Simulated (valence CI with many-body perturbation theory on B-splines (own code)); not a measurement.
# Rg XLVII: what each term of the Hamiltonian does

Calculated by configuration interaction combined with many-body perturbation theory (CI+MBPT): five valence electrons over a frozen Dirac-Fock core [Kr] 4d10 4f14, a basis of 9 s, 9 p, 8 d, 6 f, 3 g, 1 h functions for each j, with the one-electron correlation potential Σ1, the two-electron term Σ2, the three-electron term Σ3, Breit, model QED; selected CI, second order for the rest (own B-spline code, finite nucleus).

No measured spectrum was set against this ion. As an estimate, large intervals hold to a few tenths of a per cent, small ones and those within an open d or f shell to about a per cent. The list stops below the first excitations out of the core. The start configuration was taken from a lighter ion of the sequence.

Each rung adds one term. CI alone is the Dirac-Coulomb CI over the frozen core; QED comes last and gives the full result, which names the levels. Energies are above (5s^2 5p1/2^2 5p3/2) J=3/2 on the same rung, in eV.

Levels are named by their leading jj configuration (3d3/2^4 stands for four electrons in 3d with j = 3/2), which in mixed levels can hold well under half, so a name can repeat and another be missing.

```
                     Level  CI alone    + Σ1    + Σ2    + Σ3  + Breit    Full
(5s^2 5p1/2^2 5d3/2) J=3/2    167.01  167.17  167.17  167.19   166.98  166.45
(5s^2 5p1/2^2 5d5/2) J=5/2    216.36  216.74  216.17  216.20   215.41  214.97
(5s^2 5p1/2 5p3/2^2) J=3/2    247.23  248.36  249.36  249.43   246.72  246.73
(5s^2 5p1/2 5p3/2^2) J=5/2    251.69  252.82  253.72  253.76   251.02  251.02
(5s^2 5p1/2 5p3/2^2) J=1/2    257.91  259.05  259.75  259.77   257.08  257.09
(5s 5p1/2^2 5p3/2^2) J=5/2    358.08  359.11  360.13  360.22   358.99  357.35
```

Question: How does the ionisation energy move along the ladder, and which term matters most?

Answer: CI alone 1911.0, + Σ1 1913.4, + Σ2 1914.7, + Σ3 1914.4, + Breit 1912.7, + QED 1912.3 eV. The largest step is Σ1, 2.4 eV.

Time and hardware: the calculation behind this took 2 min of wall time on one thread of Arm Neoverse V1. The host was shared with other jobs.
